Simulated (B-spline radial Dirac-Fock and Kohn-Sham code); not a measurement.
## Core and valence levels of Ds⁹⁷⁺

System: Ds⁹⁷⁺, configuration [Ne] 3s2 3p1 (predicted ground configuration); nuclear rms radius 6.0522 fm (A = 282).

Input of the calculation (task.json; shells as n, l, electrons):

```json
{"items": [{
  "Z": 110,
  "q": 97,
  "cfg": [[1, 0, 2], [2, 0, 2], [2, 1, 6], [3, 0, 2], [3, 1, 1]],
  "A": 282,
  "rrms": 6.0522,
  "do": ["binding"]
}]}
```

Launch: `python xray_run.py task.json out`

Model: Dirac-Fock (average of configuration) total-energy differences with a finite nucleus, the Breit interaction including its frequency dependence, and self-energy and vacuum-polarisation corrections. Program: a radial B-spline solver. Electron correlation is not included. Energies are counted from the vacuum level.

All terms are in eV, carry their sign (relaxation lowers the binding energy) and add up to the binding energy; ⟨r⟩ is the mean radius of the orbital in the initial state.

| subshell | −ε (Koopmans) | relaxation | Gaunt | retardation | QED | binding energy | ⟨r⟩ (bohr) |
| --- | --- | --- | --- | --- | --- | --- | --- |
| K | 194266.4 | -42.21 | -972.73 | 84.65 | -496.76 | 192839.4 | 0.010 |
| L1 | 47577.2 | -6.55 | -128.20 | 10.21 | -96.21 | 47356.4 | 0.041 |
| L2 | 46650.4 | -10.98 | -213.63 | 11.97 | -19.85 | 46417.9 | 0.032 |
| L3 | 36627.2 | -5.38 | -111.07 | 30.16 | -15.68 | 36525.2 | 0.045 |
| M1 | 18987.8 | -0.56 | -34.58 | 3.90 | -24.84 | 18931.7 | 0.104 |
| M2,3 | 16846.3 | -0.49 | -37.28 | 7.88 | -5.98 | 16810.4 | 0.115 |

For the deepest level, K (1s), the Breit terms make up -0.461 % of the binding energy, QED -0.258 % and orbital relaxation -0.022 %.

Spin-orbit splittings: 2p 9892.7 eV.

Going to the tabulated ground configuration of the next ion removes an electron from M2,3 (3p), computed at 16810.4 eV. NIST lists 18600 ± 400 eV as the ionisation energy of this species (theoretical), +1789.61 eV from the computed value. Where a p, d or f shell is open in either ion the computed value averages over both j values and all terms, while the table refers to the lowest levels; that difference holds spin-orbit splitting (largest in heavy or highly charged ions), term energies where several electrons share open shells, and correlation, and it can reach 10 % or more.
